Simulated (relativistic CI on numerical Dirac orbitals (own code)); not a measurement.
Radial Dirac CI calculation of Br.

Command:

```sh
python run_levels.py task.json out
```

Input:

```
atom Br  Z=35  charge=0  electrons=35
nucleus A=79  rms_radius_fm=4.1629
hamiltonian dirac-coulomb  breit=on  qed=on  c_scale=1
orbitals kli  potential=per-configuration
slater_scale 1
correlation none
mixing on
grid step=0.0125 r_max=201.2
scf mixing=0.4 start=green max_iterations=20 tolerance=2e-08 node_fill=0.05
configurations
  [Ar] 3d10 4s2 4p5
  [Ar] 3d10 4s2 4p4 4d
  [Ar] 3d10 4s2 4p4 5s
end
```

Output:

```
SCF 1: [Ar] 3d10 4s2 4p5
 iter      energy (Ha)   residual   last orbital (Ha)
    1     -2601.444453   1.21e+00     -0.61640
    2     -2604.817001   2.72e-01     -0.40787
    3     -2604.992337   9.12e-02     -0.40532
    4     -2605.007566   2.26e-02     -0.44907
    5     -2605.005507   2.21e-02     -0.43636
    6     -2605.007352   4.72e-04     -0.44253
    7     -2605.007355   1.09e-04     -0.44280
    8     -2605.007360   1.59e-05     -0.44271
    9     -2605.007361   1.23e-06     -0.44269
   10     -2605.007361   7.81e-07     -0.44269
   11     -2605.007361   5.31e-09     -0.44269
SCF 2: [Ar] 3d10 4s2 4p4 4d
 iter      energy (Ha)   residual   last orbital (Ha)
    1     -2601.484084   1.11e+00     -0.06368
    2     -2604.439309   2.73e-01     -0.05850
    3     -2604.627772   9.39e-02     -0.05924
    4     -2604.641335   2.97e-02     -0.05988
    5     -2604.641547   7.48e-03     -0.05894
    6     -2604.642348   3.68e-03     -0.05884
    7     -2604.642175   7.88e-04     -0.05872
    8     -2604.642212   1.46e-04     -0.05872
    9     -2604.642217   1.42e-05     -0.05872
   10     -2604.642217   2.28e-06     -0.05872
   11     -2604.642217   2.62e-07     -0.05872
   12     -2604.642217   8.00e-09     -0.05872
SCF 3: [Ar] 3d10 4s2 4p4 5s
 iter      energy (Ha)   residual   last orbital (Ha)
    1     -2601.542341   1.12e+00     -0.14834
    2     -2604.509001   2.74e-01     -0.13091
    3     -2604.697195   8.95e-02     -0.12899
    4     -2604.712128   1.89e-02     -0.13013
    5     -2604.710996   1.07e-02     -0.12863
    6     -2604.712045   2.10e-03     -0.12857
    7     -2604.711962   8.10e-05     -0.12846
    8     -2604.711962   6.41e-05     -0.12845
    9     -2604.711963   9.82e-06     -0.12844
   10     -2604.711963   1.12e-06     -0.12844
   11     -2604.711963   4.08e-08     -0.12844
   12     -2604.711963   1.54e-09     -0.12844
orbital energies (Ha): 3s -8.9911  3p1/2 -6.7780  3p3/2 -6.5282  3d3/2 -2.6908  3d5/2 -2.6512  4s -0.8935  4p1/2 -0.4601  4p3/2 -0.4427
configuration averages (Ha): Dirac-Coulomb, Breit, QED
  4p5                          -2605.007361    1.292931    0.867981
  4p4 4d                       -2604.642217    1.292742    0.868060
  4p4 5s                       -2604.711963    1.292775    0.868105
levels: no., configuration, term, J, E (cm-1), weight
   1 4p5                    2P*  3/2              0.0  1.00
   2 4p5                    2P*  1/2           3727.7  1.00
   3 4p4 5s                 4P   5/2          57190.4  0.98
   4 4p4 5s                 4P   3/2          58919.8  0.66
   5 4p4 5s                 4P   1/2          60725.4  0.96
   6 4p4 5s                 2P   3/2          61317.4  0.65
   7 4p4 5s                 2P   1/2          63401.3  0.97
   8 4p4 5s                 2D   5/2          71981.1  0.49
   9 4p4 5s                 2D   3/2          72059.4  0.70
  10 4p4 4d                 4D   7/2          72065.9  0.81
  11 4p4 5s                 2D   5/2          72487.3  0.45
  12 4p4 4d                 4D   3/2          72752.5  0.57
  13 4p4 4d                 4F   9/2          73017.1  0.98
  14 4p4 4d                 4D   1/2          73049.6  0.65
lowest total energy -2602.852110 Ha
end: converged
```

Against the reference input this run has: iteration limit 20. The reference run ends at -2602.852110 Ha with Breit and QED terms. The change (iteration limit 20) leaves the energy and the levels as they were.

With so few configurations and no correlation, terms lie too far apart (by 10 to 50 % or more near neutrality), their order can be wrong, and levels of other configurations are missing.
